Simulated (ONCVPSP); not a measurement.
# Th (Z = 90): what ONCVPSP 4.0.1 does with a changed input

Command:

```bash
oncvpsp.x < Th.dat > Th.out
```

Input:

```
# ATOM AND REFERENCE CONFIGURATION
# atsym  z   nc   nv     iexc    psfile
  Th 90.00   13    4        4      upf
#
#   n    l    f
    1    0    2.00
    2    0    2.00
    2    1    6.00
    3    0    2.00
    3    1    6.00
    3    2   10.00
    4    0    2.00
    4    1    6.00
    4    2   10.00
    4    3   14.00
    5    0    2.00
    5    1    6.00
    5    2   10.00
    6    0    2.00
    6    1    6.00
    6    2    2.00
    7    0    2.00
#
# PSEUDOPOTENTIAL AND OPTIMIZATION
# lmax
    3
#
#   l,   rc,      ep,       ncon, nbas, qcut
    0    2.40    0.00    5    9    4.20
    1    2.25    0.00    4    8    5.30
    2    3.20    0.00    7    7    3.10
    3    3.30    0.21    4    7    3.90
#
# LOCAL POTENTIAL
# lloc, lpopt,  rc(5),   dvloc0
    4    5    2.05    3.00
#
# VANDERBILT-KLEINMAN-BYLANDER PROJECTORs
# l, nproj, debl
    0    2    1.30
    1    2    2.80
    2    2    2.40
    3    2    3.30
#
# MODEL CORE CHARGE
# icmod, fcfact, rcfact
    0    0.00    0.00
#
# LOG DERIVATIVE ANALYSIS
# epsh1, epsh2, depsh
   -3.00    5.00    0.02
#
# OUTPUT GRID
# rlmax, drl
    6.00    0.01
#
# TEST CONFIGURATIONS
# ncnf
    4
# nvcnf
#   n    l    f
    4
    6    0    2.00
    6    1    6.00
    6    2    2.00
    7    0    1.00
#
    4
    6    0    2.00
    6    1    6.00
    6    2    2.00
    7    0    0.00
#
    4
    6    0    2.00
    6    1    6.00
    6    2    1.00
    7    0    0.00
#
    5
    6    0    2.00
    6    1    6.00
    6    2    2.00
    7    0    1.00
    7    1    1.00
#
```

This is an input that runs to its end, with one change: ncon of l = 2 set to 7.

Problem. How does the run end?

Solution. The program refuses the input: "test_data: must have 3 <= ncon <= 5, l= 2".

```
ONCVPSP  (Optimized Norm-Conservinng Vanderbilt PSeudopotential)
scalar-relativistic version 4.0.1

test_data: must have 3 <= ncon <= 5, l=   2
test_data: must have ncon+3 <= nbas <= ncon+5, l=   2
 for nproj=2
ERROR: test_data found   2 ERROR; stopping
```
